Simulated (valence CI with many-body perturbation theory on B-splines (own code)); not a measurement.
**E1 transitions of At LIV**

Computed by valence CI with perturbative core correlation (CI+MBPT): four valence electrons over a frozen Dirac-Fock core [Ar] 3d10, a basis of 11 s, 11 p, 9 d, 7 f, 5 g, 2 h, 1 i functions for each j, with the one-electron correlation potential Σ1, the two-electron term Σ2, the three-electron term Σ3, Breit, model QED; selected CI, second order for the rest (own B-spline code, finite nucleus).

The last digits are not significant, and no measured levels were compared; by estimate large intervals hold to a few tenths of a per cent, small ones and those within an open d or f shell to about a per cent.

Lines 101 to 150 of 259 in falling wavelength, among levels below 811.60 eV, chosen from the strongest by gf and those to the six lowest levels. Wavelengths and rates use the calculated energies. Electric multipoles are in the length gauge, E1 and E2 with the static RPA response of the core. Weak lines are less certain than strong ones. Lines between different terms over intervals too small for the method are left out, as are lines whose strength nearly cancels. The highest levels of a list are the least certain.

Levels are named by their leading jj configuration (3d3/2^4 stands for four electrons in 3d with j = 3/2), which in mixed levels can hold well under half, so a name can repeat and another be missing. Letters in brackets count levels of one name in rising energy.

```tsv
λ vac (Å)	Upper	Lower	A (s⁻¹)	S (a.u.) with core polarisation	S without
50.30	(4s^2 4p1/2 4f5/2) J=2	(4s^2 4p1/2 4d3/2) J=1	2.06e+11	6.47e-02	6.77e-02
50.23	(4s 4p1/2 4p3/2 4d5/2) J=0	(4s 4p1/2 4p3/2^2) J=1 [a]	3.08e+11	1.92e-02	2.02e-02
50.23	(4s^2 4p3/2 4d5/2) J=1	(4s^2 4p3/2^2) J=0	6.26e+11	1.17e-01	1.23e-01
50.20	(4s 4p1/2 4p3/2 4d5/2) J=3 [d]	(4s 4p1/2 4p3/2^2) J=2 [b]	8.38e+11	3.66e-01	3.84e-01
50.12	(4s 4p1/2 4p3/2 4d5/2) J=2 [c]	(4s 4p1/2 4p3/2^2) J=1 [a]	3.50e+11	1.09e-01	1.14e-01
50.03	(4s 4p1/2 4p3/2 4d5/2) J=1 [b]	(4s 4p1/2 4p3/2^2) J=0	3.76e+11	6.96e-02	7.31e-02
50.02	(4s 4p1/2 4p3/2 4d5/2) J=2 [d]	(4s 4p1/2 4p3/2^2) J=1 [b]	7.27e+11	2.25e-01	2.36e-01
49.92	(4s 4p1/2 4p3/2 4d5/2) J=3 [a]	(4s 4p1/2 4p3/2^2) J=2 [a]	3.94e+11	1.70e-01	1.78e-01
49.66	(4s 4p1/2 4p3/2 4d5/2) J=2 [d]	(4s 4p1/2 4p3/2^2) J=2 [b]	1.44e+11	4.35e-02	4.57e-02
49.26	(4s 4p1/2 4p3/2 4d5/2) J=2 [d]	(4s 4p1/2 4p3/2^2) J=1 [a]	2.75e+11	8.12e-02	8.52e-02
49.18	(4s 4p1/2 4p3/2 4d5/2) J=3 [c]	(4s 4p1/2 4p3/2^2) J=3	2.61e+10	1.07e-02	1.12e-02
48.87	(4s 4p1/2 4p3/2 4d5/2) J=4 [c]	(4s 4p1/2 4p3/2^2) J=3	5.77e+11	2.99e-01	3.14e-01
48.83	(4s 4p1/2 4p3/2 4d5/2) J=3 [b]	(4s 4p1/2 4p3/2^2) J=2 [a]	3.53e+11	1.42e-01	1.49e-01
48.81	(4s 4p1/2 4p3/2 4d5/2) J=1 [a]	(4s 4p1/2 4p3/2^2) J=2 [a]	8.21e+10	1.41e-02	1.48e-02
48.76	(4s 4p1/2^2 4d5/2) J=2	(4s 4p1/2^2 4p3/2) J=2	8.79e+10	2.51e-02	2.64e-02
48.75	(4s^2 4p3/2 4d5/2) J=3	(4s^2 4p3/2^2) J=2	1.23e+12	4.92e-01	5.16e-01
48.04	(4s^2 4p3/2 4d5/2) J=1	(4s^2 4p3/2^2) J=2	1.24e+11	2.04e-02	2.15e-02
47.77	(4s 4p1/2^2 4f5/2) J=2	(4s 4p1/2^2 4d3/2) J=2	7.52e+10	2.02e-02	2.12e-02
47.62	(4s 4p1/2^2 4f5/2) J=3	(4s 4p1/2^2 4d3/2) J=2	3.43e+11	1.28e-01	1.34e-01
47.30	(4s^2 4p1/2 4f5/2) J=3	(4s^2 4p1/2 4d3/2) J=2	3.20e+11	1.17e-01	1.22e-01
47.17	(4s 4p1/2 4p3/2 4d5/2) J=3 [c]	(4s 4p1/2 4p3/2^2) J=2 [a]	4.35e+11	1.58e-01	1.66e-01
47.06	(4s 4p1/2 4p3/2 4d5/2) J=2 [c]	(4s 4p1/2 4p3/2^2) J=3	3.94e+10	1.01e-02	1.07e-02
46.93	(4s 4p1/2^2 4f5/2) J=2	(4s 4p1/2^2 4d3/2) J=1	4.50e+11	1.15e-01	1.20e-01
46.77	(4s 4p1/2 4p3/2 4d5/2) J=3 [d]	(4s 4p1/2 4p3/2^2) J=3	9.97e+10	3.52e-02	3.71e-02
46.00	(4s^2 4p1/2 4f5/2) J=2	(4s^2 4p1/2 4d3/2) J=2	5.04e+10	1.21e-02	1.27e-02
45.35	(4s 4p1/2 4p3/2 4d3/2) J=4	(4s^2 4p1/2 4d5/2) J=3	3.76e+10	1.56e-02	1.64e-02
44.52	(4s 4p1/2 4p3/2 4d5/2) J=2 [d]	(4s 4p1/2 4p3/2^2) J=2 [a]	5.02e+10	1.09e-02	1.15e-02
44.39	(4s^2 4p1/2 4f7/2) J=3	(4s^2 4p1/2 4d3/2) J=2	4.97e+07	1.50e-05	1.57e-05
44.19	(4p1/2^2 4p3/2^2) J=2	(4s^2 4p1/2 4d3/2) J=2	1.09e+08	2.32e-05	2.44e-05
43.20	(4s 4p1/2 4p3/2 4d3/2) J=3 [b]	(4s^2 4p1/2 4d5/2) J=2	3.67e+10	1.02e-02	1.07e-02
39.54	(4s 4p1/2 4p3/2^2) J=2 [a]	(4s^2 4p1/2 4p3/2) J=2	1.57e+10	2.40e-03	2.53e-03
39.49	(4s 4p1/2 4p3/2 4d3/2) J=1 [a]	(4s^2 4p1/2 4d3/2) J=2	1.34e+10	1.22e-03	1.29e-03
39.48	(4s 4p1/2 4p3/2 4d5/2) J=2 [a]	(4s^2 4p1/2 4d5/2) J=2	2.91e+11	4.42e-02	4.65e-02
39.41	(4s 4p1/2 4p3/2 4d3/2) J=2 [a]	(4s^2 4p1/2 4d3/2) J=2	4.90e+10	7.40e-03	7.79e-03
38.97	(4s 4p1/2 4p3/2 4d3/2) J=3 [a]	(4s^2 4p1/2 4d3/2) J=2	2.46e+10	5.02e-03	5.28e-03
38.97	(4s^2 4p1/2 4f5/2) J=2	(4s 4p1/2^2 4p3/2) J=1	8.48e+10	1.24e-02	1.30e-02
38.90	(4s 4p1/2 4p3/2^2) J=2 [a]	(4s^2 4p1/2 4p3/2) J=1	5.54e+11	8.04e-02	8.47e-02
38.76	(4s 4p1/2 4p3/2 4d5/2) J=3 [a]	(4s^2 4p1/2 4d5/2) J=3	9.34e+10	1.88e-02	1.98e-02
38.23	(4s 4p1/2 4p3/2^2) J=3	(4s^2 4p1/2 4p3/2) J=2	4.13e+11	7.97e-02	8.39e-02
38.10	(4s 4p1/2 4p3/2 4d5/2) J=3 [b]	(4s^2 4p1/2 4d5/2) J=3	2.70e+11	5.15e-02	5.42e-02
37.79	(4s 4p1/2 4p3/2 4d5/2) J=4 [b]	(4s^2 4p1/2 4d5/2) J=3	2.19e+11	5.25e-02	5.52e-02
37.75	(4s 4p1/2 4p3/2 4d5/2) J=2 [b]	(4s^2 4p1/2 4d5/2) J=3	2.96e+11	3.93e-02	4.14e-02
37.73	(4s^2 4p1/2 4f5/2) J=3	(4s 4p1/2^2 4p3/2) J=2	1.21e+08	2.25e-05	2.37e-05
37.66	(4p1/2^2 4p3/2^2) J=2	(4s 4p1/2^2 4p3/2) J=1	9.19e+11	1.21e-01	1.28e-01
37.13	(4s 4p3/2^3) J=2	(4s^2 4p3/2^2) J=2	1.79e+12	2.26e-01	2.38e-01
36.96	(4s 4p1/2 4p3/2 4d5/2) J=3 [c]	(4s^2 4p1/2 4d5/2) J=2	1.55e+12	2.70e-01	2.85e-01
36.93	(4s 4p1/2 4p3/2 4d3/2) J=1 [d]	(4s^2 4p1/2 4d3/2) J=1	8.75e+11	6.53e-02	6.88e-02
36.91	(4s 4p1/2 4p3/2 4d5/2) J=4 [c]	(4s^2 4p1/2 4d5/2) J=3	9.46e+11	2.11e-01	2.22e-01
36.91	(4s^2 4p1/2 4f5/2) J=2	(4s 4p1/2^2 4p3/2) J=2	2.77e+09	3.44e-04	3.62e-04
36.85	(4s 4p1/2 4p3/2^2) J=0	(4s^2 4p1/2 4p3/2) J=1	8.06e+11	1.99e-02	2.10e-02
```

The calculation behind this took 5.5 min of wall time on one thread of Intel Xeon Platinum 8259CL (Skylake/Cascade Lake). The host was shared, so the time is rough.
